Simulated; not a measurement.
Reactions of FH6NSSi2, SMILES `N[SiH2][SiH](F)S`.

Computed with an electronic-structure code on PBE0-D4/def2-TZVP structures; ΔE is electronic, products minus reactants. CCSD(T)/CBS is the MP2 limit (def2-TZVPP, def2-QZVPP) plus CCSD(T) − MP2 in def2-TZVPP, frozen cores. This one scheme is used for every species. Each species was taken in one conformer, which may not be the lowest. Close contacts that the SMILES don't draw, and that count in the energies: H···Al 2.00 Å in `N[SiH2][AlH][S][SiH3]`.

**Question.** Order these by ΔE at CCSD(T)/CBS, lowest first. (Estimate.)
A. `N[SiH2][SiH](F)S` + NH₃ → `N[SiH](F)S` + `N[SiH3]`
B. `N[SiH2][SiH](F)S` + `CSS` → `N[SiH2]SS` + `C[SiH](F)S`
C. `N[SiH2][SiH](F)S` + `[CH3][AlH][S][SiH3]` → `N[SiH2][AlH][S][SiH3]` + `C[SiH](F)S`
D. `N[SiH2][SiH](F)S` + `F[SiH2]S[SiH3]` → `N[SiH2][SiH](F)[SiH3]` + `F[SiH2]SS`

**Answer.** B (-31.0 kcal/mol), A (-18.4 kcal/mol), C (-2.5 kcal/mol), D (+43.6 kcal/mol).

Largest T1 diagnostic: 0.013, for `N[SiH2][SiH](F)[SiH3]`.

Wall-clock times of runs on species here: PBE0-D4/def2-TZVP vibrational analysis (8 runs), 7.5 s to 8.5 min each. They ran on 2 to 4 threads of various AMD EPYC, Arm Neoverse and Intel Xeon processors (where recorded). Some shared hosts; development build.
